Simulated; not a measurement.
Reaction (substitution at a C–N bond): `C[N]([GaH2])CF` + `OC(F)(F)F` → `FCOC(F)(F)F` + `C[NH][GaH2]`

Program: an electronic-structure code. Geometries: PBE0-D4/def2-TZVP. ΔE: electronic, gas phase. CBS: MP2 limit from def2 TZ/QZ plus the TZ coupled-cluster correction, frozen cores. For Ga outer-core shells are correlated without core-valence functions, which leaves a few kJ/mol of doubt a bond. Scalar relativity is left out up to krypton. Each species was taken in one conformer, which may not be the lowest.

| species | CCSD(T)/CBS(def2) energy (Eh) |
| --- | --- |
| `C[N]([GaH2])CF` | -2158.74387 |
| `OC(F)(F)F` | -413.21409 |
| `FCOC(F)(F)F` | -551.64457 |
| `C[NH][GaH2]` | -2020.30020 |

(1) Work out ΔE.

Largest T1 diagnostic among the species: 0.015.

Answers

(1) ΔE = (-551.64457) + (-2020.30020) − (-2158.74387) − (-413.21409) = 0.01319 Eh = +8.3 kcal/mol.

At CCSD(T), def2-SVP lies −0.7 kcal/mol from the extrapolated value and def2-TZVPP −0.2 kcal/mol. Leaving LDA and LC-ωPBE aside and taking each functional with its dispersion term where it has one, the values, not all of them listed here, spread over 1.5 kcal/mol, from B97M-V to revPBE-D4. The D4 term adds +1.0 kcal/mol with B3LYP and +0.5 kcal/mol with PBE0; it sums over pairs of atoms, weighted by their polarisabilities, and B3LYP, whose exchange is more repulsive, gets the larger term.

B3LYP here is the variant with VWN-RPA as its local correlation; programs differ in this.

Wall times of runs on species here (6 to 12 atoms): revPBE-D4/def2-TZVPP single point (4 runs), 1.3 to 2.3 s each; PBE0-D4/def2-TZVPP single point (4 runs), 1.6 to 3.5 s each; B97M-V/def2-TZVPP single point (4 runs), 3.9 to 8.5 s each; CCSD(T)/def2-TZVPP single point (4 runs), 26 s to 5 min each. They ran on 2 to 4 threads of Arm Neoverse V1 or Intel Xeon Platinum 8488C (where recorded). Some hosts were shared, so the times are rough. The program was a development build.
